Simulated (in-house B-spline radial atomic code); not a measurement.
A run on Os⁻ that did not converge. Method: scalar-relativistic (X2C) PBE0, spin-polarised, spherical fractional occupations, Fermi nucleus of rms radius 5.4126 fm; computed with a B-spline radial code for spherical atoms.

Command:
```bash
python run_scf.py task.json out
```
Settings (nuclear radius in fm, mass in u):
```
Z                76
configuration    [Xe] 4f14 5d7 6s2
hamiltonian      x2c
method           pbe0
spin_polarised   True
nucleus          fermi
rms_radius       5.4126
atomic_mass      191.96148
speed_of_light   137.035999084
```

First and last ten iterations of the last attempt (damped for 15 steps, keeping 80 % of the old Fock matrix, then DIIS):
```
 iter        energy (Eh)    residual
    1      -17253.217853    5.86e-01
    2      -17236.916524    3.44e-01
    3      -17255.048026    9.70e-02
    4      -17255.265276    4.99e-02
    5      -17255.321615    3.09e-02
    6      -17255.341718    2.10e-02
    7      -17255.351341    1.51e-02
    8      -17255.356876    1.14e-02
    9      -17254.865030    5.35e-02
   10      -17255.289929    2.58e-02
  111      -17255.338530    1.47e-02
  112      -17254.917711    4.78e-02
  113      -17255.345925    1.23e-02
  114      -17254.925877    4.72e-02
  115      -17254.913614    4.85e-02
  116      -17254.912934    4.85e-02
  117      -17254.933859    4.62e-02
  118      -17255.347662    1.25e-02
  119      -17255.340748    1.52e-02
  120      -17254.864038    5.24e-02
 not converged after 120 iterations
```

The smallest residual met was 9.2e-03; the threshold is about 8e-07. No energy from this run should be used.Radii and densities under X2C are those of the two-component orbitals, without the picture-change correction, which makes inner s shells of heavy atoms about 5 % too small.

Timing: the calculation behind this lasted 7.3 s of wall time on one thread (processor not recorded).
